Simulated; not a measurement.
Results of a calculation; reference values are marked as such.
Species: the thorium ion Th13+. Configuration: [Xe] 4f14 5d(3/2: 3, 5/2: 6). Code: a radial shooting solver on a logarithmic mesh with Libxc functionals. Model: Dirac Kohn-Sham, PBE, spin-unpolarised, spherical densities, finite nucleus; Fermi nuclear charge, rms radius 5.7848 fm.

Unscreened Slater integrals over Kohn-Sham orbitals (hartree). Large and small components are both included.

integral,value
"F0(5d5/2,5d5/2)",1.0037
"F2(5d5/2,5d5/2)",0.53682
"F4(5d5/2,5d5/2)",0.36798
"F0(5d5/2,5d3/2)",1.0163
"F2(5d5/2,5d3/2)",0.54272
"G2(5d5/2,5d3/2)",0.54126
"G4(5d5/2,5d3/2)",0.37106
"F0(5d5/2,5p3/2)",1.0615
"F2(5d5/2,5p3/2)",0.56238
"G1(5d5/2,5p3/2)",0.70661
"G3(5d5/2,5p3/2)",0.44803
"F0(5d5/2,5p1/2)",1.1005
"G3(5d5/2,5p1/2)",0.41578
"F0(5d3/2,5d3/2)",1.0295
"F2(5d3/2,5d3/2)",0.54990
"F0(5d3/2,5p3/2)",1.0772
"F2(5d3/2,5p3/2)",0.57385
"G1(5d3/2,5p3/2)",0.72680
"G3(5d3/2,5p3/2)",0.46118
"F0(5d3/2,5p1/2)",1.1188
"G1(5d3/2,5p1/2)",0.69219
"F0(5p3/2,5p3/2)",1.1342
"F2(5p3/2,5p3/2)",0.61411
"F0(5p3/2,5p1/2)",1.1852
"G2(5p3/2,5p1/2)",0.61057
"F0(5p1/2,5p1/2)",1.2480

Cost: the run behind this needed 0.15 s of wall time on one thread (processor not recorded).
